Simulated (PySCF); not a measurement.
**Telling isomers of C₅H₃F₅ apart by NMR**

PySCF 2.14 calculation with geometry: GFN2-xTB and shielding tensors at PBE0/pcSseg-1 (GIAO); equivalent nuclei averaged, no relativistic terms, a single conformation, no solvent model.

Shifts are taken against calculated references (same method and geometry level): $^{1}$H (σref 31.72), $^{13}$C (σref 186.93) vs TMS. Splittings of carbon signals by F and P are missing where no couplings were computed. Where no couplings were computed, multiplicities follow the n + 1 count of equivalent neighbours, and m marks all less simple cases (inequivalent or close neighbours, rings, F or P nearby). Shifts are as computed. Against solution values, carbons near 30 ppm lie about +3 ppm off and those near 130 ppm about +5 ppm. Of 1211 compounds with measured shifts, 218 miss one by over three times the rms of a fit or turn the order of signals round; such compounds aren't used in these exercises.

(1) Tabulate the signals of `C=C=CC(F)(F)C(F)(F)F`, `F[C@H](C(F)(F)F)C1(F)C=C1` and their relative energies.

(2) What is the quickest way to tell C=C=CC(F)(F)C(F)(F)F from F[C@H](C(F)(F)F)C1(F)C=C1?

Answers

(1) 
| SMILES | carbon types | δC | δH | E rel. (kcal/mol) |
| --- | --- | --- | --- | --- |
| C=C=CC(F)(F)C(F)(F)F | 3×C 1×CH 1×CH2 | 224.0, 129.5, 120.2, 91.4, 85.4 | 5.66 (m, 1H), 5.52 (m, 2H) | 0.0 |
| F[C@H](C(F)(F)F)C1(F)C=C1 | 2×C 3×CH | 132.3, 128.6, 126.0, 92.8, 75.2 | 7.80 (m, 1H), 7.58 (m, 1H), 5.65 (m, 1H) | 16.9 |

Energies are electronic energies at PBE0/pcSseg-1 on these geometries, without zero-point or thermal terms, each for the one conformer computed, which needn't be the lowest.

(2) Both give the same number of carbon signals, but DEPT or the intensities differ. The first has a central carbon of an allene (C) at 224.0 ppm, the second a three-membered-ring carbon (C) at 75.2 ppm. Their most deshielded carbons lie at 224.0 and 132.3 ppm. In the proton spectra the most deshielded non-exchanging signals are 5.66 (m, 1H) and 7.80 (m, 1H).

Of two timed runs behind this (PBE0/pcSseg-1 NMR shielding; inputs of 13 atoms), the shorter needed 27 s of wall time and the longer 34 s, on one thread (processor not recorded).
